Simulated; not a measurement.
Reactions of CH$_{6}$BFSn, SMILES `B[CH2][SnH2][F]`.

Isolated molecules relaxed with PBE0-D4/def2-TZVP; ΔE leaves out vibrations. CBS: MP2 limit from def2 TZ/QZ plus the TZ coupled-cluster correction, frozen cores. This one scheme is used for every species. DFT in def2-TZVPP. B3LYP here is the variant with VWN-RPA as its local correlation; programs differ in this. Elements past krypton have def2 core potentials. For Br, Ge, Se, Sn outer-core shells are correlated without core-valence functions, which leaves a few kJ/mol of doubt a bond. Scalar relativity is left out up to krypton. Each species was taken in one conformer, which may not be the lowest. Close contacts that the SMILES don't draw, and that count in the energies: Br···B 2.32 Å in `BCBr`.

| reaction | PBE-D4 (kcal/mol) | B3LYP-D4 (kcal/mol) |
| --- | --- | --- |
| `B[CH2][SnH2][F]` + H₂O → `[OH][SnH2][F]` + `BC` | -1.9 | -3.8 |
| `B[CH2][SnH2][F]` + `NCS` → `BSCN` + `[CH3][SnH2][F]` | -19.7 | -19.3 |
| `B[CH2][SnH2][F]` + `OC(F)=[Se]` → `BCOC(F)=[Se]` + `[F][SnH3]` | 23.4 | 21.3 |
| `B[CH2][SnH2][F]` + `FC[SiH2]BS` → `FC[SiH2][SnH2][F]` + `BCBS` | -9.6 | -9.9 |
| `B[CH2][SnH2][F]` + `CBO` → `[CH3][SnH2][F]` + `BCBO` | 4.1 | 3.9 |
| `B[CH2][SnH2][F]` + HCl → `[F][SnH2][CH2]Cl` + BH₃ | 28.8 | 26.7 |
| `B[CH2][SnH2][F]` + HBr → `BCBr` + `[F][SnH3]` | 12.6 | 13.9 |
| `B[CH2][SnH2][F]` + `[F][GeH]([Cl])[O][SiH3]` → `B[CH2][SnH2][Cl]` + `[F][GeH]([F])[O][SiH3]` | -5.7 | -6.7 |
| `B[CH2][SnH2][F]` + `[OH][AlH][OH]` → `B[O][AlH][OH]` + `[CH3][SnH2][F]` | -25.5 | -28.7 |
| `B[CH2][SnH2][F]` + `CC(C)O[SiH3]` → `CC(C)[O][SnH2][F]` + `BC[SiH3]` | 12.4 | 14.2 |

Question: Give the CCSD(T)/CBS values in the same order. (Estimate.)

Answer: The calculation gave: -1.4, -18.4, 24.6, -8.0, 4.2, 27.9, 15.5, -7.6, -26.6, 14.2 kcal/mol.

Largest T1 diagnostic: 0.016, for `OC(F)=[Se]`.

Wall-clock times of runs on species here (2 to 15 atoms): PBE-D4/def2-TZVPP single point (28 runs), 0.25 to 14 s each on 2 to 4 threads, plus one NVIDIA H100 GPU for one of the runs; PBE0-D4/def2-TZVP vibrational analysis (21 runs), 0.8 s to 5.5 min each on 2 to 4 threads. They ran on various AMD EPYC, Arm Neoverse and Intel Xeon processors (where recorded). Some hosts and some GPUs were shared, and the program was a development build.
